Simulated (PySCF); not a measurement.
5-methylidene-1,3-dioxolan-4-one (C4H4O3), SMILES O=C1OCOC1=C. Atoms are numbered in the order given.

```xyz
11

C     -1.0575    -1.8537     0.0000
C     -0.5835    -0.6020     0.0000
O     -1.3296     0.5373     0.0000
C     -0.4465     1.6519     0.0000
O      0.8749     1.1547     0.0000
C      0.8556    -0.2170     0.0000
O      1.8405    -0.8980     0.0000
H     -0.3390    -2.6732     0.0000
H     -2.1267    -2.0654     0.0000
H     -0.6148     2.2555     0.9067
H     -0.6148     2.2555    -0.9067
```

Geometry: TPSSh-D3(BJ)/def2-SVP. One conformer was computed; it need not be the lowest.

These are B3LYP/def2-TZVP (PySCF) values and carry that method's errors.

Atomic charges (e):

```tsv
atom	Mulliken	meta-Löwdin	Löwdin	IAO
C1	-0.30	-0.28	-0.16	-0.34
C2	?	0.14	-0.29	0.14
O3	-0.27	-0.34	0.25	-0.35
C4	?	0.20	-0.31	0.15
O5	?	-0.34	0.26	-0.35
C6	0.27	0.49	-0.42	0.51
O7	?	-0.41	0.14	-0.42
H8	0.15	0.15	0.14	0.18
H9	0.14	0.14	0.13	0.17
H10	0.11	0.12	0.12	0.16
H11	0.11	0.12	0.12	0.16
```

Question: What belongs in the gaps? (Estimate from the structure and the level; the computed values follow.)

Answer: 
- C2, Mulliken: 0.13
- C4, Mulliken: 0.16
- O5, Mulliken: -0.24
- O7, Mulliken: -0.27

Computed Mayer and Wiberg (Löwdin basis) orders of the bonds:
```json
[
 {"bond": "C1–C2", "Mayer": "1.75", "Wiberg": "2.01"},
 {"bond": "C2–O3", "Mayer": "1.07", "Wiberg": "1.54"},
 {"bond": "O3–C4", "Mayer": "0.98", "Wiberg": "1.42"},
 {"bond": "C4–O5", "Mayer": "0.99", "Wiberg": "1.44"},
 {"bond": "C2–C6", "Mayer": "0.99", "Wiberg": "1.11"},
 {"bond": "O5–C6", "Mayer": "1.12", "Wiberg": "1.57"},
 {"bond": "C6–O7", "Mayer": "2.12", "Wiberg": "2.71"},
 {"bond": "C1–H8", "Mayer": "0.96", "Wiberg": "0.87"},
 {"bond": "C1–H9", "Mayer": "0.96", "Wiberg": "0.89"},
 {"bond": "C4–H10", "Mayer": "0.95", "Wiberg": "0.91"},
 {"bond": "C4–H11", "Mayer": "0.95", "Wiberg": "0.91"}
]
```
